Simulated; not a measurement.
Consider the ligand exchange at the Si–C bond: `F[SiH2][CH2][AlH2]` + `B[SiH2]O` → `B[SiH2]O[SiH2]F` + `[CH3][AlH2]`.

Isolated molecules relaxed with PBE0-D4/def2-TZVP; ΔE leaves out vibrations. CCSD(T)/CBS adds triple-zeta CCSD(T) − MP2 to the extrapolated MP2 energy (def2 sets, frozen cores). This one scheme is used for every species. Functionals use def2-TZVPP. Each species was taken in one conformer, which may not be the lowest.

`F[SiH2][CH2][AlH2]`:

Z-matrix (Å, degrees):
```
Si
C 1 1.841
F 1 1.604 2 111.3
H 1 1.486 2 111.1 3 118.9
H 1 1.486 2 111.1 3 -118.9
Al 2 1.954 1 116.7 3 -179.8
H 2 1.097 1 107.8 3 -58.3
H 2 1.097 1 107.7 3 58.7
H 6 1.586 2 119.7 1 -89.6
H 6 1.586 2 119.7 1 91.3
```

`B[SiH2]O`:

```xyz
8

B     0.922    0.762   -0.689
Si   -0.550   -0.440   -0.048
O    -0.435   -0.969    1.515
H     1.717    1.290    0.033
H     0.998    1.016   -1.857
H    -0.640   -1.676   -0.869
H    -1.813    0.340   -0.266
H    -0.198   -0.323    2.181
```

`B[SiH2]O[SiH2]F`:

```xyz
11

B     0.448   -0.492    1.937
Si    0.700   -1.110    0.047
O    -0.084   -0.207   -1.091
Si   -0.897    1.164   -1.354
F    -0.026    2.406   -0.856
H    -0.229    0.443    2.248
H     0.998   -1.091    2.814
H     0.207   -2.511   -0.076
H     2.154   -1.108   -0.283
H    -2.158    1.188   -0.579
H    -1.113    1.318   -2.807
```

`[CH3][AlH2]`:

```xyz
7

C     0.517    0.457   -0.571
Al   -0.620   -0.557    0.648
H    -0.052    0.959   -1.357
H     1.044    1.241   -0.013
H     1.285   -0.164   -1.040
H    -2.125   -0.114    0.909
H    -0.049   -1.823    1.423
```

Q: Is it downhill or uphill in electronic energy at CCSD(T)/CBS, and by how much? (Best estimate.)

A: Computed: Downhill: ΔE = -110.4 kJ/mol.

Q: What do these levels give: PBE0-D4, ωB97X-V, HF/def2-TZVPP, HF/def2-QZVPP, HF/CBS(def2), CCSD/CBS(def2)? (Estimate.)

A: The calculation gave: PBE0-D4 -101.9, ωB97X-V -109.7, HF/def2-TZVPP -130.9, HF/def2-QZVPP -132.9, HF/CBS(def2) -133.2, CCSD/CBS(def2) -113.4 kJ/mol.

Largest T1 diagnostic among the species: 0.012.

In def2-TZVPP, CCSD(T) changes the Hartree–Fock value by +20.5 kJ/mol (the triples alone add +3.1 kJ/mol) and MP2 changes it by +20.3 kJ/mol. From PBE to PBE0 (25 % exact exchange), in def2-TZVPP and without D4, ΔE moves by −5.1 kJ/mol.

Wall times of runs on species here (7 to 11 atoms): PBE0-D4/def2-TZVPP single point (4 runs), 1.2 to 4.3 s each on 2 to 4 threads; wB97X-V/def2-TZVPP single point (4 runs), 3.4 to 13 s each on 2 to 4 threads; MP2/def2-QZVPP single point (3 runs), 10 to 28 s each on 2 to 4 threads; PBE0-D4/def2-TZVP vibrational analysis (3 runs), 36 s to 2.9 min each on 2 threads; CCSD(T)/def2-TZVPP single point (4 runs), 6 s to 2.5 min each on 2 to 4 threads; CCSD(T)/def2-QZVPP single point, 6.2 min on 2 threads. They ran on Arm Neoverse V1 or Arm Neoverse V2 (where recorded). Some hosts were shared, and the program was a development build.
